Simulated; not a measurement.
Q: Coherent X-ray form factor from a spherical all-electron density. Method: scalar-relativistic Kohn-Sham, r2SCAN, spin-polarised, spherical densities, finite nucleus; meta-GGA in the generalised Kohn-Sham scheme; Fermi nuclear charge, rms radius of each element as measured or else 0.836 A^(1/3) + 0.57 fm; computed with a radial shooting solver on a logarithmic mesh with Libxc functionals.

| sin(theta)/lambda (1/angstrom) | f0 (electrons) |
|---|---|
| 0.05 | 91.243 |
| 0.1 | 87.210 |
| 0.15 | 82.600 |
| 0.2 | 78.009 |
| 0.25 | 73.573 |
| 0.3 | 69.395 |
| 0.4 | 62.059 |
| 0.5 | 55.974 |
| 0.6 | 50.788 |
| 0.8 | 42.334 |
| 1 | 35.884 |
| 1.25 | 29.678 |
| 1.5 | 24.732 |
| 2 | 17.894 |

The species is in the configuration that NIST lists as its ground one. Which atom or ion scatters so?

A: Neutral neptunium, [Rn] 5f4 6d1 7s2. Extrapolating in s^2 from the first two rows gives f0(0) = 92.6, near the electron count 93; among species with that count, the fall with angle is slower the higher Z, and the table is that of Z = 93; from so few rows the species is fixed only to a neighbour or two.

Cost: the run behind this took 0.25 s of wall time on one thread (processor not recorded).
